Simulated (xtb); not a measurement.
xtb was given this input:
```
$ xtb mol.xyz --gfn 2 --chrg 1 --opt vtight --json

# file mol.xyz
4

F     -0.57591104     1.06003023     0.01866523
C     -0.05146215     0.02142455     0.00412216
F     -0.60383837    -1.05611702    -0.05375624
F      1.22320198    -0.00790882     0.00579880
```

**Question.** What does this run give for the HOMO-LUMO gap, total energy at the end of the optimisation?

**Answer.** 
```
Property                                           Value
-------------------------------------------  -----------
HOMO-LUMO gap                                    5.96 eV
total energy at the end of the optimisation  -15.7109 Eh
```
